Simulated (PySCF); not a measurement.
Telling isomers of C₇H₁₄ apart by NMR

PySCF 2.14.0 with density-fitted response routines calculation with shielding tensors at PBE0/pcSseg-1 (GIAO) and GFN2-xTB geometry; non-relativistic, one computed conformer, fast rotation and ring inversion assumed for equivalent nuclei, in vacuum.

Shifts are taken against calculated references (same method and geometry level): $^{1}$H (σref 31.72), $^{13}$C (σref 186.93) vs TMS. Where no couplings were computed, multiplicities follow the n + 1 count of equivalent neighbours, and m marks all less simple cases (inequivalent or close neighbours, rings, F or P nearby). Shifts are as computed. Against solution values, carbons near 30 ppm lie about +3 ppm off and those near 130 ppm about +5 ppm (rms about the fit 2.1 ppm; single classes can miss by 10 ppm). Of 1328 compounds with measured shifts, 309 miss one by over three times the rms of a fit or turn the order of signals round; such compounds aren't used in these exercises. Signals without a measured value on file couldn't be tested in this way; 1H shifts scatter by 0.2 ppm about their fit, and single ones miss by 0.5 ppm.

(1) Tabulate the signals of `C=C(C)C(C)(C)C`, `C=CCC(C)(C)C` and their relative energies.

(2) What is the quickest way to tell C=C(C)C(C)(C)C from C=CCC(C)(C)C?

Answers

(1) 
```json
{"SMILES": "C=C(C)C(C)(C)C", "carbon types": "2×C 1×CH2 4×CH3", "δC": "163.5, 114.0, 37.9, 31.1, 23.2", "δH": "5.09 (m, 1H), 5.00 (m, 1H), 1.92 (s, 3H), 1.11 (s, 9H)", "E rel. (kcal/mol)": "0.0"}
{"SMILES": "C=CCC(C)(C)C", "carbon types": "1×C 1×CH 2×CH2 3×CH3", "δC": "145.8, 123.5, 53.5, 32.9, 31.1", "δH": "6.29 (m, 1H), 5.38 (m, 1H), 5.38 (m, 1H), 2.01 (d, 2H), 0.96 (s, 9H)", "E rel. (kcal/mol)": "0.6"}
```

Energies are electronic energies at PBE0/pcSseg-1 on these geometries, without zero-point or thermal terms, each for the one conformer computed, which needn't be the lowest.

(2) Both give the same number of carbon signals, but DEPT or the intensities differ. The first has a fully substituted alkene carbon (C) at 163.5 ppm, the second an alkene CH at 145.8 ppm. In the proton spectra the most deshielded non-exchanging signals are 5.09 (m, 1H) and 6.29 (m, 1H).

Time and hardware: of two timed runs behind this (PBE0/pcSseg-1 NMR shielding; inputs of 21 atoms), the shorter took 24 s of wall time and the longer 32 s, on one thread of Arm Neoverse V1 or Arm Neoverse V2. The hosts were shared with other jobs, which can slow a run.
